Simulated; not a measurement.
Results of a calculation; reference values are marked as such.
Species: Ta. Configuration: [Xe] 4f14 5d3 6s2.

Code: a radial shooting solver on a logarithmic mesh with Libxc functionals. Model: Dirac Kohn-Sham, RPBE, spin-unpolarised, spherical densities, finite nucleus; open shells fill j = l - 1/2 first; Fermi nuclear charge, rms radius 5.3507 fm.

Energy parts (hartree):
part                       energy
total                 -15624.1163
kinetic                17531.9168
electron-nucleus      -38962.4656
Hartree                 6124.2327
exchange-correlation    -317.8001

Orbitals (lengths in bohr, moments of r in powers of bohr; <r^-3> diverges for s and p1/2; r(max) is where P^2 peaks):
orbital,occ.,eigenvalue (hartree),<r^-3>,r(max)
1s1/2,2,-2471.615,-,0.01168
2s1/2,2,-424.3774,-,0.06705
2p1/2,2,-405.6178,-,0.04993
2p3/2,4,-358.9450,15570,0.05666
3s1/2,2,-97.20248,-,0.1889
3p1/2,2,-88.85363,-,0.1770
3p3/2,4,-78.80529,3502,0.1908
3d3/2,4,-64.69644,604.1,0.1497
3d5/2,6,-62.50770,516.3,0.1535
4s1/2,2,-19.80603,-,0.4294
4p1/2,2,-16.36157,-,0.4295
4p3/2,4,-14.04902,806.4,0.4587
4d3/2,4,-8.38669,121.3,0.4564
4d5/2,6,-7.96179,101.5,0.4657
5s1/2,2,-2.66018,-,0.9901
5p1/2,2,-1.66445,-,1.067
5p3/2,4,-1.34418,109.2,1.152
4f5/2,6,-0.92935,17.76,0.4389
4f7/2,8,-0.85656,16.91,0.4440
6s1/2,2,-0.19426,-,2.792
5d3/2,3,-0.13557,6.324,1.554
5d5/2,0,-0.11454,4.964,1.609

The highest occupied level is 5d3/2 at -3.689 eV. Summed over all electrons, <r^2> = 71.37 bohr^2, which gives a Langevin (diamagnetic) susceptibility term of -56.5 x 10^-6 cm^3/mol. The electron density at the nucleus is 1.314e+06 e/bohr^3. The density falls to 0.001 e/bohr^3 at r = 4.88 bohr. For comparison, the ionisation energy in NIST's Atomic Spectra Database is 7.550 eV (measured). In exact Kohn-Sham theory the highest level is minus the ionisation energy, but local and semilocal functionals leave it too shallow, through self-interaction and a potential that decays too fast; potentials with the right tail come closer.

Run on one thread of a shared host, so times are rough (Arm Neoverse V2): 0.16 s of CPU time, 0.16 s wall, 15 iterations on 2440 mesh points.

Beside tabulated values, note that spin-unpolarised runs miss the spin-polarisation part of the exchange energy of open shells.
